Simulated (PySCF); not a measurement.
Telling isomers of C₇H₈N₂O apart by NMR

Theory: GIAO PBE0/pcSseg-1 shieldings, GFN2-xTB geometry, in PySCF (non-relativistic Hamiltonian, one conformer, equivalent nuclei averaged, gas phase).

Chemical shifts δ = σref − σ; TMS for 1H, 13C, all at this level. Where no couplings were computed, multiplicities follow the n + 1 count of equivalent neighbours, and m marks all less simple cases (inequivalent or close neighbours, rings, F or P nearby). Shifts are as computed. Against solution values, carbons near 30 ppm lie about +3 ppm off and those near 130 ppm about +5 ppm. Of 1211 compounds with measured shifts, 218 miss one by over three times the rms of a fit or turn the order of signals round; such compounds aren't used in these exercises.

(1) Tabulate the signals of `CC(=O)c1ccnnc1C`, `C=CCn1nccc1C=O`, `O=Cc1ccnn1C1CC1`, `CC(=O)c1cnncc1C`, `C[C@@H]1C=C(C#N)CN1C=O` and their relative energies.

(2) What is the quickest way to tell CC(=O)c1ccnnc1C from C[C@@H]1C=C(C#N)CN1C=O?

(3) What is the quickest way to tell CC(=O)c1ccnnc1C from O=Cc1ccnn1C1CC1?

(4) What is the quickest way to tell CC(=O)c1cnncc1C from C[C@@H]1C=C(C#N)CN1C=O?

Results:

(1) 
```json
{"SMILES": "CC(=O)c1ccnnc1C", "carbon types": "3×C 2×CH 2×CH3", "δC": "208.6, 159.9, 155.5, 133.4, 126.4, 32.3, 26.1", "δH": "9.77 (d, 1H), 7.30 (d, 1H), 3.20 (s, 3H), 2.67 (s, 3H)", "E rel. (kcal/mol)": "10.7"}
{"SMILES": "C=CCn1nccc1C=O", "carbon types": "1×C 4×CH 2×CH2", "δC": "183.8, 143.2, 142.6, 142.1, 128.2, 123.3, 57.1", "δH": "10.13 (s, 1H), 7.66 (m, 1H), 6.93 (m, 1H), 6.12 (m, 1H), 6.11 (m, 1H), 5.52 (m, 1H), 5.38 (d, 2H)", "E rel. (kcal/mol)": "16.9"}
{"SMILES": "O=Cc1ccnn1C1CC1", "carbon types": "1×C 4×CH 2×CH2", "δC": "184.6, 144.4, 141.6, 122.3, 32.0, 12.8", "δH": "10.18 (s, 1H), 7.55 (m, 1H), 6.81 (m, 1H), 5.71 (m, 1H), 1.48 (m, 2H), 1.01 (m, 2H)", "E rel. (kcal/mol)": "18.4"}
{"SMILES": "CC(=O)c1cnncc1C", "carbon types": "3×C 2×CH 2×CH3", "δC": "207.4, 159.9, 150.9, 140.7, 134.0, 32.1, 21.1", "δH": "9.70 (s, 1H), 9.56 (s, 1H), 2.74 (s, 3H), 2.68 (s, 3H)", "E rel. (kcal/mol)": "10.7"}
{"SMILES": "C[C@@H]1C=C(C#N)CN1C=O", "carbon types": "2×C 3×CH 1×CH2 1×CH3", "δC": "161.5, 160.1, 118.7, 115.6, 64.7, 56.8, 20.1", "δH": "8.47 (s, 1H), 6.83 (d, 1H), 5.05 (m, 1H), 4.56 (m, 1H), 4.54 (m, 1H), 1.45 (d, 3H)", "E rel. (kcal/mol)": "0.0"}
```

Energies are electronic energies at PBE0/pcSseg-1 on these geometries, without zero-point or thermal terms, each for the one conformer computed, which needn't be the lowest.

(2) Both give the same number of carbon signals, but DEPT or the intensities differ. The first has a ketone carbonyl carbon (C) at 208.6 ppm, the second an allylic sp3 CH bonded to N at 64.7 ppm. Their most deshielded carbons lie at 208.6 and 161.5 ppm. In the proton spectra the most deshielded non-exchanging signals are 9.77 (d, 1H) and 8.47 (s, 1H).

(3) Count the carbon signals: 7 against 6. The first has a ketone carbonyl carbon (C) at 208.6 ppm, the second a three-membered-ring carbon (CH) at 32.0 ppm. Their most deshielded carbons lie at 208.6 and 184.6 ppm. In the proton spectra the most deshielded non-exchanging signals are 9.77 (d, 1H) and 10.18 (s, 1H).

(4) Both give the same number of carbon signals, but DEPT or the intensities differ. The first has a ketone carbonyl carbon (C) at 207.4 ppm, the second an allylic sp3 CH bonded to N at 64.7 ppm. Their most deshielded carbons lie at 207.4 and 161.5 ppm. In the proton spectra the most deshielded non-exchanging signals are 9.70 (s, 1H) and 8.47 (s, 1H).

Run times: 5 timed runs behind this (PBE0/pcSseg-1 NMR shielding; inputs of 18 atoms) took 32 s to 2.2 min of wall time each (median 47 s), on one thread of Arm Neoverse V2 (where recorded). Some hosts were shared with other jobs, which can slow a run.
